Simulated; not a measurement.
The numbers below are computed, except where a source is named.
Rn2+, configuration [Xe] 4f14 5d10 6p4 6d2 (not the ground configuration).

Level of theory: Dirac Kohn-Sham, BLYP, spin-unpolarised, spherical densities, finite nucleus; open shells are shared between the two j in proportion to 2j + 1; Fermi nuclear charge, rms radius 5.6915 fm (a radial shooting solver on a logarithmic mesh with Libxc functionals).

Energy parts (eV):
total: -642451.46
kinetic: 761035.37
electron-nucleus: -1634255.59
Hartree: 242315.91
exchange-correlation: -11547.15

Orbitals (lengths in bohr, moments of r in powers of bohr; <r^-3> diverges for s and p1/2; r(max) is where P^2 peaks):
orbital,occ.,eigenvalue (eV),r(max),<r^-3>,<r^4>
1s1/2,2,-98393.45,0.009126,-,2.787e-07
2s1/2,2,-17925.12,0.05366,-,0.00003908
2p1/2,2,-17257.97,0.03889,-,0.00002274
2p3/2,4,-14506.77,0.04707,27710,0.00003890
3s1/2,2,-4417.117,0.1511,-,0.001400
3p1/2,2,-4112.057,0.1403,-,0.001201
3p3/2,4,-3489.850,0.1568,6675,0.001779
3d3/2,4,-2990.697,0.1212,1179,0.001149
3d5/2,6,-2860.406,0.1257,940.7,0.001290
4s1/2,2,-1074.547,0.3380,-,0.02968
4p1/2,2,-939.6659,0.3347,-,0.03081
4p3/2,4,-783.2251,0.3674,1690,0.04453
4d3/2,4,-563.9778,0.3569,274.7,0.04927
4d5/2,6,-534.8288,0.3666,213.8,0.05479
4f5/2,6,-248.6111,0.3185,49.68,0.07002
4f7/2,8,-241.5657,0.3229,46.86,0.07396
5s1/2,2,-229.3140,0.7206,-,0.6209
5p1/2,2,-180.3056,0.7486,-,0.7890
5p3/2,4,-147.4432,0.8222,352.0,1.167
5d3/2,4,-76.7642,0.9185,43.47,2.423
5d5/2,6,-72.2416,0.9449,33.30,2.742
5f5/2,0,-10.1737,1.641,1.614,104.8
5f7/2,0,-9.9651,1.684,1.475,114.0
6s1/2,0,-46.4002,1.603,-,16.98
6p1/2,1.33333,-33.4186,1.780,-,28.64
6p3/2,2.66667,-28.3495,1.974,53.72,43.23
6d3/2,0.8,-13.5804,2.689,4.320,186.4
6d5/2,1.2,-13.1313,2.772,3.336,207.7

The highest occupied level is 6d5/2 at -13.131 eV. The configuration is held as typed, so some empty levels lie below it. Summed over all electrons, <r^2> = 68.88 bohr^2, which gives a Langevin (diamagnetic) susceptibility term of -54.6 x 10^-6 cm^3/mol. The density falls to 0.001 e/bohr^3 at r = 4.64 bohr.

Timing: the calculation behind this took 0.14 s on one thread (processor not recorded).
